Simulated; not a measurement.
Program: an electronic-structure code. Geometries: PBE0-D4/def2-TZVP. ΔE: electronic, gas phase. CBS: MP2 limit from def2 TZ/QZ plus the TZ coupled-cluster correction, frozen cores. Functionals use def2-TZVPP. For Ga outer-core shells are correlated without core-valence functions, which leaves a few kJ/mol of doubt a bond. Scalar relativity is left out up to krypton. One conformer a species, not always the lowest.

Consider the substitution at a C–O bond: `C[O][Ga]([O]C)[O]C` + `OBS` → `COBS` + `C[O][Ga]([OH])[O]C`.

| level | ΔE (kJ/mol) |
| --- | --- |
| PBE0 | -12.6 |
| HF/def2-QZVPP | -13.1 |
| MP2/CBS(def2) | -14.0 |
| CCSD/CBS(def2) | -13.1 |

Q: What does CCSD(T)/CBS give? (Estimate.)

A: The calculation gave: -12.9 kJ/mol. The listed levels differ from it by 0.3, -0.2, -1.1, -0.2 kJ/mol.

Largest T1 diagnostic among the species: 0.014.

CCSD(T)/CBS has its own doubt, a few kJ/mol and more with outer-core shells, so smaller differences from it don't rank the levels.

Wall-clock times of runs on species here: PBE0-D4/def2-TZVP vibrational analysis (3 runs), 20 s to 2.2 min each. They ran on 2 threads of AMD EPYC 7R13 (where recorded), plus one NVIDIA H100 GPU for one of the runs. Some shared hosts and GPUs; development build.
